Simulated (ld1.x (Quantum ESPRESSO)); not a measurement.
**holmium (Ho): excitation energies, all-electron against ultrasoft**

ld1.x (Quantum ESPRESSO) 7.5 input, shortened:

```
&input
   title='Ho', zed=67., rel=1, dft='PZ', iswitch=3,
   config='[Xe] 4f11 5d0 6s2 6p0'
 /
 &inputp
   pseudotype=3, tm=.true., lloc=-1, rcloc=1.70,
   nlcc=.false.,
   which_augfun='PSQ', rmatch_augfun=0.90
 /
8
5S  1  0   2.00   0.00  1.80  2.10  0.0
6S  2  0   2.00   0.00  1.80  2.10  0.0
5P  2  1   6.00   0.00  2.00  2.30  0.0
6P  3  1   0.00   0.00  2.00  2.30  0.0
5D  3  2   0.00   0.00  2.10  2.65  0.0
5D  3  2   0.00   0.65  2.10  2.65  0.0
4F  4  3  11.00   0.00  0.95  1.35  0.0
4F  4  3   0.00   0.90  0.95  1.35  0.0
 &test
   configts(1)='4f11 5s2 5p6 5d0 6s2 6p0'
 /
```

Energies are relative to the spin-unpolarised reference configuration 4f11 5s2 5p6 5d0 6s2 6p0; without spin polarisation the order of configurations can differ from experiment. Not all tests gave a result: test run stopped at test 4 of 9 (negative rho).

Its overlap operator is not positive definite in a basis up to 400 Ry (lowest eigenvalue p -0.11), so the file is unfit for use: the generalised eigenproblem breaks down once the basis is large enough, and its test numbers describe a broken file.

| valence configuration | charge | ΔE all-electron (eV) | error AE − PS (meV) |
| --- | --- | --- | --- |
| 4f11 5s2 5p6 5d0 6s1 6p0 | +1 | 6.528 | -2.2 |
| 4f11 5s2 5p6 5d0 6s0 6p0 | +2 | 18.549 | -6.0 |
| 4f10 5s2 5p6 5d0 6s0 6p0 | +3 | 44.840 | +91 |

The ghost test of this file was not conclusive.

Cost: the calculation behind this took 2.5 s on one thread (processor not recorded).
